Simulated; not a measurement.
Results of a calculation; reference values are marked as such.
Task: The mean radii <r> (bohr) of the occupied orbitals of an atom or ion are listed with their occupations. Code: a radial shooting solver on a logarithmic mesh with Libxc functionals. Model: scalar-relativistic Kohn-Sham, r2SCAN, spin-polarised, spherical densities, finite nucleus; meta-GGA in the generalised Kohn-Sham scheme; Fermi nuclear charge, rms radius of each element as measured or else 0.836 A^(1/3) + 0.57 fm.

orbital  occ.      <r>
1s up       1  0.01142
1s down     1  0.01142
2s up       1  0.04789
2s down     1  0.04789
2p up       3  0.04633
2p down     3  0.04633
3s up       1   0.1240
3s down     1   0.1240
3p up       3   0.1311
3p down     3   0.1311
3d up       5   0.1202
3d down     5   0.1202
4s up       1   0.2657
4s down     1   0.2657
4p up       3   0.2913
4p down     3   0.2913
4d up       5   0.3010
4d down     5   0.3010
4f up       7   0.2898
4f down     7   0.2898
5s up       1   0.5373
5s down     1   0.5373
5p up       3   0.6115
5p down     3   0.6115
5d up       5   0.7026
5d down     5   0.7026
6s up       1    1.176
6s down     1    1.176
6p up       3    1.496
6p down     3    1.486
5f up       7   0.9846
5f down     7   0.9814
7s up       1    3.003

Name the element and its charge. Open shells, if any, are filled with parallel spins first.

Result: Z = 103, lawrencium, charge +2: Lr2+ in [Rn] 5f14 7s1. The 1s radius gives Z: for a bare nucleus <r> = (2 gamma + 1)/(2Z) with gamma = sqrt(1 - (Z/c)^2), 0.01126 bohr for Z = 103, and screening makes it slightly larger (0.01142 here). The occupations add up to 101, and the charge is Z minus that.

The calculation behind this needed 0.25 s of wall time on one thread (processor not recorded).
